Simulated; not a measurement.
All-electron atom: Re4+ in [Kr] 4d10 4f14 5s1.5 5p6 5d3 6p0.5 (fractional occupations, a model configuration). Method: scalar-relativistic Kohn-Sham, LDA (Slater exchange, VWN5 correlation), spin-unpolarised, spherical densities, point nucleus; computed with a radial shooting solver on a logarithmic mesh with Libxc functionals.

Radial electron density D(r) = 4 pi r^2 rho(r):

r (bohr)  D(r) (e/bohr)
0.002589          31.60
0.003014          38.21
0.003508          45.71
0.004052          53.58
0.004717          62.49
0.005491          71.72
0.006393          80.80
0.007383          88.72
0.008595          95.69
0.01001           100.5
0.01165           102.8
0.01356           102.2
0.01566           99.46
0.01823           95.41
0.02122           92.00
0.02471           91.47
0.02853           95.31
0.03322           104.5
0.03867           117.4
0.04502           130.1
0.05241           137.8
0.06053           137.1
0.07047           128.0
0.08203           115.3
0.0955            107.3
0.1103            108.9
0.1284            118.6
0.1495            126.7
0.174             122.2
0.2026            103.3
0.234             81.14
0.2724            67.13
0.3171            68.18
0.3691            76.22
0.4263            78.26
0.4963            68.75
0.5777            51.73
0.6726            35.57
0.783             24.98
0.9043            19.48
1.053             15.65
1.226             11.91
1.427             8.086
1.648             4.994
1.918             2.723
2.233             1.412
2.6              0.7322
3.026            0.3764
3.495            0.1857
4.069           0.07392
4.737           0.02257
5.514          0.004914
6.369         0.0008003

D(r) has 4 maxima, at r = 0.0121, 0.0554, 0.154, 0.410 bohr, and minima at 0.0234, 0.100, 0.290 bohr, inside which lie 1.89, 11.06, 30.00 electrons.

The calculation behind this took 0.15 s (wall time) on one thread (processor not recorded).
